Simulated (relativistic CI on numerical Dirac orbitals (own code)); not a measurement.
## Line list: Forbidden lines, Lv¹¹²⁺

Computed by Dirac-Coulomb-Breit CI, orbitals from a KLI potential per configuration, QED by a radiative potential, unscaled Slater integrals (own radial code, finite nucleus).

Configuration list (outside the closed core 1s2): 2s², 2s2p, 2p², 2p3s, 2s3s, 2p3p, 2s3p, 2s3d, 2s4s, 2s4p, 2s4d, 2s4f, 2s5s, 2s5p, 2s5d, 3s², 2s5f, 2s5g, 3s3p, 3p². Levels of other configurations are missing.

| λ vac (Å) | Lower | Upper | Type | A (s⁻¹) | log gf |
| --- | --- | --- | --- | --- | --- |
| 0.2348 | 2s2p ³P°0 [2] | 2s5f ³F°2 [56] | E2 | 3.68e+13 | -2.82 |
| 0.2349 | 2s2p ³P°1 [3] | 2s5f ³F°3 [54] | E2 | 6.07e+13 | -2.45 |
| 0.2358 | 2s2p ³P°1 [3] | 2s5p ³P°2 [49] | E2 | 5.73e+12 | -3.62 |
| 0.2530 | 2s² ¹S0 [1] | 2s4d ¹D2 [37] | E2 | 1.14e+14 | -2.26 |
| 0.2543 | 2s2p ³P°1 [3] | 2s4f ³F°3 [36] | E2 | 7.99e+13 | -2.27 |
| 0.2561 | 2s2p ³P°0 [2] | 2s4p ³P°2 [31] | E2 | 6.60e+12 | -3.49 |
| 0.2563 | 2s2p ³P°1 [3] | 2s4p ³P°2 [31] | E2 | 9.89e+12 | -3.31 |
| 0.3064 | 2s² ¹S0 [1] | 2s3d ¹D2 [26] | E2 | 3.61e+14 | -1.60 |
| 0.3150 | 2s2p ³P°0 [2] | 2s3p ³P°2 [19] | E2 | 1.09e+13 | -3.09 |
| 0.3153 | 2s2p ³P°1 [3] | 2s3p ³P°2 [19] | M1 | 6.54e+12 | -3.31 |
| 0.3153 | 2s2p ³P°1 [3] | 2s3p ³P°2 [19] | E2 | 1.65e+13 | -2.91 |
| 0.3201 | 2s2p ³P°2 [5] | 2s5f ³F°4 [57] | E2 | 7.50e+13 | -1.98 |
| 0.3216 | 2s2p ¹P°1 [6] | 2s5f ¹F°3 [60] | E2 | 6.38e+13 | -2.16 |
| 0.3563 | 2s2p ³P°2 [5] | 2s4f ³F°4 [39] | E2 | 1.10e+14 | -1.73 |
| 0.3581 | 2s2p ¹P°1 [6] | 2s4f ¹F°3 [40] | E2 | 9.31e+13 | -1.90 |
| 0.3619 | 2s2p ³P°2 [5] | 2s4p ³P°2 [31] | E2 | 6.78e+12 | -3.18 |
| 0.4921 | 2s2p ³P°2 [5] | 2s3p ³P°2 [19] | E2 | 1.73e+13 | -2.50 |
| 0.4957 | 2s2p ¹P°1 [6] | 2s3p ³P°2 [19] | E2 | 7.20e+12 | -2.88 |
| 0.5905 | 2s2p ³P°2 [5] | 2s3p ³P°0 [14] | E2 | 3.48e+13 | -2.74 |
| 0.5957 | 2s2p ¹P°1 [6] | 2s3p ³P°0 [14] | M1 | 8.20e+12 | -3.36 |
| 0.8756 | 2s2p ³P°0 [2] | 2s2p ³P°2 [5] | E2 | 3.05e+11 | -3.76 |
| 0.8778 | 2s2p ³P°1 [3] | 2s2p ³P°2 [5] | E2 | 4.58e+11 | -3.58 |
| 0.8778 | 2s2p ³P°1 [3] | 2s2p ³P°2 [5] | M1 | 1.02e+13 | -2.23 |
| 0.9192 | 2s3d ³D2 [21] | 2s5g ³G4 [58] | E2 | 2.11e+13 | -1.62 |
| 0.9193 | 2s3d ³D1 [22] | 2s5g ³G3 [59] | E2 | 1.82e+13 | -1.79 |
| 0.9754 | 2s3d ³D3 [25] | 2s5g ³G5 [61] | E2 | 2.26e+13 | -1.45 |
| 0.9774 | 2s3d ¹D2 [26] | 2s5g ¹G4 [62] | E2 | 2.08e+13 | -1.57 |

Terms are leading LS components. Brackets give the number of a level in order of energy, since labels repeat. The list gives strong lines, with weight on those to low levels, among the lowest 66 of 76 levels, so that lines to higher ones, which can be the strongest, are missing. Levels whose partners in the same complex of configurations lie outside the list can be far off, and so can their lines. Rates are taken at the computed energies, electric ones in the length gauge.

At this charge energies of transitions that change n are usually good to better than 1 %, and those within a shell (Δn = 0) to a few per cent.

LS names give the leading component of a level, which can be under half, so a name can repeat, a term be missing and a line seem to break the LS rules.

The calculation behind this took 1.1 s of wall time on one thread (processor not recorded).
